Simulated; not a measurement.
Lr VI, configuration [Rn] 5f10 6f2 (not the ground configuration).

Calculated with a radial shooting solver on a logarithmic mesh with Libxc functionals: Dirac Kohn-Sham, BLYP, spin-unpolarised, spherical densities, finite nucleus; open shells fill j = l - 1/2 first; Fermi nuclear charge, rms radius 5.95 fm (estimated from 0.836 A^(1/3) + 0.57 fm).

Energy parts (eV):
part                       energy
total                 -1026374.41
kinetic                1351002.57
electron-nucleus      -2728967.42
Hartree                 367704.15
exchange-correlation    -16113.70

Orbitals (lengths in bohr, moments of r in powers of bohr; <r^-3> diverges for s and p1/2; r(max) is where P^2 peaks):
| orbital | occ. | eigenvalue (eV) | <1/r> | r(max) | <r^4> | <r^-3> | small-component weight |
|---|---|---|---|---|---|---|---|
| 1s1/2 | 2 | -153349.8 | 152.6 | 0.006496 | 1.047e-07 | - | 1.67e-01 |
| 2s1/2 | 2 | -30029.44 | 39.72 | 0.04045 | 0.00001331 | - | 4.03e-02 |
| 2p1/2 | 2 | -29132.80 | 39.88 | 0.02771 | 7.270e-06 | - | 4.06e-02 |
| 2p3/2 | 4 | -22301.63 | 26.01 | 0.03820 | 0.00001720 | 53710 | 3.25e-02 |
| 3s1/2 | 2 | -7908.138 | 14.21 | 0.1151 | 0.0004737 | - | 1.40e-02 |
| 3p1/2 | 2 | -7483.951 | 14.16 | 0.1056 | 0.0003908 | - | 1.41e-02 |
| 3p3/2 | 4 | -5864.337 | 10.47 | 0.1261 | 0.0007286 | 14020 | 1.16e-02 |
| 3d3/2 | 4 | -5197.785 | 10.38 | 0.09607 | 0.0004474 | 2523 | 1.15e-02 |
| 3d5/2 | 6 | -4894.248 | 9.735 | 0.1013 | 0.0005292 | 1801 | 1.10e-02 |
| 4s1/2 | 2 | -2205.532 | 6.093 | 0.2550 | 0.009117 | - | 5.32e-03 |
| 4p1/2 | 2 | -2005.019 | 5.994 | 0.2498 | 0.008982 | - | 5.23e-03 |
| 4p3/2 | 4 | -1559.364 | 4.733 | 0.2882 | 0.01551 | 3937 | 4.30e-03 |
| 4d3/2 | 4 | -1243.924 | 4.562 | 0.2745 | 0.01526 | 681.7 | 4.08e-03 |
| 4d5/2 | 6 | -1166.270 | 4.335 | 0.2849 | 0.01756 | 471.1 | 3.87e-03 |
| 4f5/2 | 6 | -750.7556 | 4.105 | 0.2363 | 0.01570 | 124.0 | 3.53e-03 |
| 4f7/2 | 8 | -728.7943 | 4.019 | 0.2407 | 0.01677 | 114.1 | 3.44e-03 |
| 5s1/2 | 2 | -582.8948 | 2.787 | 0.5152 | 0.1427 | - | 1.90e-03 |
| 5p1/2 | 2 | -498.0025 | 2.679 | 0.5238 | 0.1616 | - | 1.80e-03 |
| 5p3/2 | 4 | -378.5908 | 2.195 | 0.5987 | 0.2799 | 1050 | 1.44e-03 |
| 5d3/2 | 4 | -253.9442 | 1.986 | 0.6284 | 0.4043 | 159.4 | 1.22e-03 |
| 5d5/2 | 6 | -236.1708 | 1.895 | 0.6511 | 0.4702 | 108.1 | 1.14e-03 |
| 5f5/2 | 6 | -94.6487 | 1.481 | 0.7375 | 1.403 | 18.59 | 7.38e-04 |
| 5f7/2 | 4 | -91.4793 | 1.446 | 0.7514 | 1.532 | 16.81 | 7.10e-04 |
| 6s1/2 | 2 | -146.7594 | 1.223 | 1.048 | 2.710 | - | 5.27e-04 |
| 6p1/2 | 2 | -118.4590 | 1.121 | 1.114 | 3.746 | - | 4.53e-04 |
| 6p3/2 | 4 | -94.7220 | 0.9289 | 1.293 | 6.817 | 202.9 | 3.40e-04 |
| 6f5/2 | 2 | -29.3550 | 0.4424 | 2.526 | 118.5 | 1.609 | 8.86e-05 |
| 6f7/2 | 0 | -29.0804 | 0.4375 | 2.564 | 124.0 | 1.502 | 8.74e-05 |

The highest occupied level is 6f5/2 at -29.355 eV. The electron density at the nucleus is 1.575e+07 e/bohr^3.

Run time: the run behind this took 0.19 s of wall time on one thread (processor not recorded).
